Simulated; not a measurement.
Exchange energies: the exact (Fock) value of the Kohn-Sham orbitals and density-functional approximations, as 100 (|E| - |E exact|)/|E exact|, negative where the magnitude is too small. Species: Zn [Ar] 3d10 4s2; Og [Rn] 5f14 6d10 7s2 7p6; Kr [Kr]. Method: non-relativistic Kohn-Sham, r2SCAN, spin-polarised, spherical densities, point nucleus; meta-GGA in the generalised Kohn-Sham scheme; computed with a radial shooting solver on a logarithmic mesh with Libxc functionals. Every spin shell is full or empty, so the densities are truly spherical. Functionals are evaluated on that one density, not self-consistently.

\begin{tabular}{lrrr}
functional & Zn & Og & Kr \\ \hline
exact (hartree) & -69.4940 & -645.786 & -93.8003 \\
LDA & -5.65 & -3.23 & -5.53 \\
PBEsol & -2.35 & -1.58 & -2.53 \\
RPBE & +0.24 & -0.28 & -0.17 \\
PW91 & +0.38 & -0.01 & +0.01 \\
PW86 & +0.53 & -0.55 & +0.03 \\
WC & -0.71 & -0.57 & -0.97 \\
SOGGA & -2.37 & -1.58 & -2.55 \\
B86b & +0.45 & -0.07 & +0.06 \\
G96 & +0.64 & +0.44 & +0.32 \\
APBE & +0.85 & +0.13 & +0.42 \\
revTPSS & -0.42 & -0.91 & -0.81 \\
SCAN & +0.49 & -0.09 & +0.26 \\
r2SCAN & +0.25 & -0.30 & -0.01 \\
MVS & +0.25 & -0.02 & +0.07 \\
\end{tabular}

Time and hardware: 3 timed runs behind this needed 0.16 to 0.32 s of wall time each, on one thread (processor not recorded).
